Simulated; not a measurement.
Geometry (Å), basis def2-TZVP:
```xyz
7

C     -0.95273    -0.39101     0.05281
C      0.45724    -0.10828     0.51663
Cl     1.25884    -1.79896     0.05951
Cl     1.14772     1.09116    -0.77441
Cl    -2.08758     0.98741     0.53968
H     -1.11746    -0.49839    -1.02245
H     -1.33218    -1.25918     0.58459
```

Output of a run of the program:

```
Functional definition: PBE0
integrals: 0.12 GiB planned
1252 factors; their error is unknown
mean field: 1.04 GiB planned
mean field evaluation 1: about -39660.0275 eV, gradient 2.5e1 eV
mean field evaluation 2: about -39659.3436 eV, gradient 2.9e1 eV
mean field evaluation 4: about -39661.4096 eV, gradient 1.9e0 eV
mean field evaluation 8: about -39661.4201 eV, gradient 3.6e-2 eV
mean field evaluation 16: about -39661.5252 eV, gradient 9.8e-5 eV
mean field -39661.52520720 eV, -1457.5341678174 hartree, gradient 4.8e-5 eV, S^2 0.000000; 0 other end points of the search recorded, 0 dependent functions left out
reference -39661.52523397 eV, -1457.5341688010 hartree; 33, 33 occupied and 152, 152 virtual orbitals, 1252 factors
Total energy: -39661.52523397 eV, -1457.5341688010 hartree
```

**Question.** Write an input that produces this run.

**Answer.** One answer among several that fit: 
Input:
```yaml
crystal:
  periodic: [false, false, false]
  atoms:
    - {symbol: C, position_ang: [-0.95273326, -0.39101067, 0.05280863]}
    - {symbol: C, position_ang: [0.45723761, -0.10827798, 0.51663460]}
    - {symbol: Cl, position_ang: [1.25883918, -1.79896242, 0.05950799]}
    - {symbol: Cl, position_ang: [1.14772050, 1.09116141, -0.77441006]}
    - {symbol: Cl, position_ang: [-2.08758265, 0.98740733, 0.53967869]}
    - {symbol: H, position_ang: [-1.11745911, -0.49839477, -1.02245373]}
    - {symbol: H, position_ang: [-1.33217657, -1.25918047, 0.58459201]}
basis:
  gaussian:
    orbitals: def2-TZVP
hamiltonian:
  xc: {name: PBE0}
total_charge: -1
```
